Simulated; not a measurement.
Es, 99 electrons, occupied as [Rn] 5f11 7s2.

Calculated with a radial shooting solver on a logarithmic mesh with Libxc functionals: scalar-relativistic Kohn-Sham, PBE, spin-polarised, spherical densities, finite nucleus; open shells are filled with parallel spins first (spin-orbit coupling, left out, can overturn this in heavy ions); Fermi nuclear charge, rms radius 5.85 fm (estimated from 0.836 A^(1/3) + 0.57 fm); hard spherical wall at 2 bohr.

Energy parts (eV):
total: -918914.71
kinetic: 1120118.83
electron-nucleus: -2370690.33
Hartree: 346510.74
exchange-correlation: -14853.94

Orbitals (lengths in bohr, moments of r in powers of bohr):
orbital  occ.  eigenvalue (eV)      <r^2>      <r>
1s down     1        -138894.2  0.0002114  0.01220
1s up       1        -138894.2  0.0002114  0.01220
2s up       1        -26657.74   0.003125  0.05115
2s down     1        -26657.73   0.003125  0.05115
2p up       3        -21512.71   0.002917  0.04873
2p down     3        -21512.70   0.002917  0.04873
3s up       1        -6820.205    0.02005   0.1322
3s down     1        -6819.787    0.02005   0.1322
3p up       3        -5415.749    0.02219   0.1382
3p down     3        -5415.304    0.02219   0.1382
3d up       5        -4330.517    0.01861   0.1262
3d down     5        -4330.166    0.01861   0.1262
4s up       1        -1746.890    0.09120   0.2843
4s down     1        -1746.623    0.09120   0.2843
4p up       3        -1289.872     0.1088   0.3096
4p down     3        -1289.655     0.1088   0.3096
4d up       5        -876.8342     0.1179   0.3202
4d down     5        -876.5919     0.1178   0.3202
4f up       7        -456.0968     0.1125   0.3110
4f down     7        -455.7020     0.1124   0.3110
5s up       1        -340.4021     0.3794   0.5824
5s down     1        -339.1574     0.3786   0.5818
5p up       3        -196.7438     0.4963   0.6645
5p down     3        -195.1454     0.4952   0.6638
5d up       5         -59.8003     0.6877   0.7789
5d down     5         -57.9563     0.6869   0.7783
6s up       1           6.9668      1.462    1.160
6s down     1           8.6013      1.465    1.162
6p up       3          51.7028      1.653    1.234
6p down     3          53.1106      1.657    1.236
5f up       7          64.6274      1.104   0.9925
5f down     4          66.5023      1.106   0.9937
6d up       0         109.5458      1.747    1.257
6d down     0         110.7610      1.750    1.258
6f up       0         189.3520      1.605    1.170
6f down     0         190.5433      1.604    1.170
7s up       1         194.8976      1.730    1.230
7s down     1         196.1430      1.729    1.230
7p up       0         255.2699      1.689    1.209
7p down     0         256.5417      1.687    1.208

The highest occupied level is 7s down at 196.14 eV. The configuration is held as typed, so some empty levels lie below it. The density falls to 0.001 e/bohr^3 at r = 1.98 bohr. The electron density at the nucleus is 1.257e+07 e/bohr^3 (large components only).

Time and hardware: the calculation behind this took 0.32 s of wall time on one thread (processor not recorded).
